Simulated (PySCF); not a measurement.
**Diatomics of F with the halogens**

PBE0 with triple-zeta basis sets in PySCF, for the lowest determinant that a PBE0 search found; no spin–orbit coupling. De refers to high-spin ground-configuration atoms. A positive dipole means M(−)F(+).

```json
{"M": "F", "basis": "x2c-TZVPPall", "state (unpaired electrons)": "singlet (closed shell)", "Re (Å)": "1.376", "ωe (cm⁻¹)": "1100", "De (eV)": "1.53", "μ (D)": "n/a"}
{"M": "Cl", "basis": "x2c-TZVPPall", "state (unpaired electrons)": "singlet (closed shell)", "Re (Å)": "1.621", "ωe (cm⁻¹)": "826", "De (eV)": "2.62", "μ (D)": "-0.92"}
{"M": "Br", "basis": "def2-TZVPP", "state (unpaired electrons)": "singlet (closed shell)", "Re (Å)": "1.753", "ωe (cm⁻¹)": "702", "De (eV)": "2.63", "μ (D)": "-1.36"}
{"M": "I", "basis": "def2-TZVPP", "state (unpaired electrons)": "singlet (closed shell)", "Re (Å)": "1.904", "ωe (cm⁻¹)": "636", "De (eV)": "2.86", "μ (D)": "-1.91"}
{"M": "At", "basis": "def2-TZVPP", "state (unpaired electrons)": "singlet (closed shell)", "Re (Å)": "1.999", "ωe (cm⁻¹)": "592", "De (eV)": "2.80", "μ (D)": "-2.56"}
```

The shortest bond is that of F2 (1.376 Å), the longest that of AtF (1.999 Å).

The rows differ in basis set, which adds steps of its own.

Down a group the atoms grow and get heavier, so bonds lengthen and wavenumbers fall; this series shows no clear exception.

Spin–orbit coupling is left out, which matters for elements this heavy, above all for dissociation energies.
